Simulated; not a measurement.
Results of a calculation; reference values are marked as such.
Polarisability of the berkelium ion Bk+, [Rn] 5f9 7s1, at imaginary frequency. Code: a radial shooting solver on a logarithmic mesh with Libxc functionals. Model: scalar-relativistic Kohn-Sham, LDA (Slater exchange, Perdew-Wang correlation), spin-unpolarised, spherical densities, finite nucleus; Fermi nuclear charge, rms radius 5.82 fm (estimated from 0.836 A^(1/3) + 0.57 fm). Response by self-consistent Sternheimer equations with the Hartree and adiabatic LDA kernel, the relativistic mass of each level held fixed and spin-orbit coupling left out.

| w (hartree) | alpha1(iw) (bohr^3) |
|---|---|
| 0.00266 | 52.00 |
| 0.0143 | 51.70 |
| 0.0360 | 50.11 |
| 0.0697 | 45.67 |
| 0.118 | 37.70 |
| 0.186 | 28.07 |
| 0.280 | 19.70 |
| 0.413 | 13.77 |
| 0.605 | 9.792 |
| 0.892 | 6.921 |
| 1.35 | 4.625 |
| 2.12 | 2.769 |
| 3.59 | 1.397 |
| 6.94 | 0.5292 |
| 17.5 | 0.1177 |

Static values: alpha1 = 52.01 bohr^3 (7.707 angstrom^3; uncoupled 94.95). C6 = 475.3, triple-dipole C9 = 16270 atomic units. One-pole (London) frequency 4 C6 / (3 alpha1^2) = 0.234 hartree, against 0.350 for minus the highest occupied eigenvalue.

Run time: the run behind this took 2.8 s of wall time on one thread (processor not recorded).
